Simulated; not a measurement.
Species: Md4+. Configuration: [Rn] 5f11 (the NIST ground configuration).

Method: non-relativistic Kohn-Sham, TPSS, spin-polarised, spherical densities, point nucleus; open shells are filled with parallel spins first (spin-orbit coupling, left out, can overturn this in heavy ions); meta-GGA in the generalised Kohn-Sham scheme; relativity is left out, which matters for an element this heavy; computed with a radial shooting solver on a logarithmic mesh with Libxc functionals.

Energy parts (eV):
total: -871617.61
kinetic: 871460.49
electron-nucleus: -2064083.93
Hartree: 334766.11
exchange-correlation: -13760.27

Orbitals (lengths in bohr, moments of r in powers of bohr; r(90%) holds 90 % of the orbital's charge):
orbital,occ.,eigenvalue (eV),r(90%),<r>,<1/r>
1s down,1,-122049.7,0.0266,0.01496,100.5
1s up,1,-122049.7,0.0266,0.01496,100.5
2s up,1,-21604.64,0.0954,0.06239,23.92
2s down,1,-21604.61,0.0954,0.06239,23.92
2p up,3,-20965.75,0.0847,0.05256,23.96
2p down,3,-20965.73,0.0847,0.05256,23.96
3s up,1,-5644.458,0.224,0.1542,9.499
3s down,1,-5643.789,0.224,0.1542,9.500
3p up,3,-5326.207,0.217,0.1459,9.467
3p down,3,-5325.596,0.217,0.1459,9.468
3d up,5,-4733.597,0.194,0.1260,9.429
3d down,5,-4733.146,0.194,0.1259,9.429
4s up,1,-1525.579,0.459,0.3234,4.387
4s down,1,-1525.414,0.459,0.3234,4.387
4p up,3,-1373.564,0.461,0.3214,4.315
4p down,3,-1373.361,0.461,0.3213,4.315
4d up,5,-1089.572,0.462,0.3144,4.177
4d down,5,-1089.274,0.462,0.3144,4.177
4f up,7,-692.8458,0.451,0.2953,3.973
4f down,7,-692.3058,0.451,0.2953,3.973
5s up,1,-370.5432,0.915,0.6513,2.092
5s down,1,-368.5588,0.914,0.6507,2.095
5p up,3,-308.1035,0.953,0.6730,2.005
5p down,3,-306.0342,0.952,0.6724,2.008
5d up,5,-196.9434,1.05,0.7296,1.814
5d down,5,-194.7297,1.05,0.7292,1.816
6s up,1,-83.2022,2.02,1.429,0.9021
6s down,1,-82.0806,2.03,1.438,0.8942
6p up,3,-64.7788,2.23,1.569,0.8145
6p down,3,-63.8994,2.25,1.581,0.8065
5f up,7,-63.5700,1.44,0.9345,1.394
5f down,4,-61.4097,1.46,0.9408,1.389
6d up,0,-37.1134,2.95,2.022,0.6225
6d down,0,-36.6699,2.98,2.041,0.6153
7s up,0,-29.4579,4.29,3.079,0.4091
7s down,0,-29.2589,4.31,3.098,0.4066

The highest occupied level is 5f down at -61.410 eV. Summed over all electrons, <r^2> = 46.50 bohr^2, which gives a Langevin (diamagnetic) susceptibility term of -36.8 x 10^-6 cm^3/mol. The density falls to 0.001 e/bohr^3 at r = 3.21 bohr. The spin density at the nucleus is 0.177 e/bohr^3 (1s 0.003, 2s -0.235, 3s -0.920, 4s 0.102, 5s -1.834, 6s 3.060). The electron density at the nucleus is 7.461e+05 e/bohr^3.

Cost: the calculation behind this took 0.29 s (wall time) on one thread (processor not recorded).
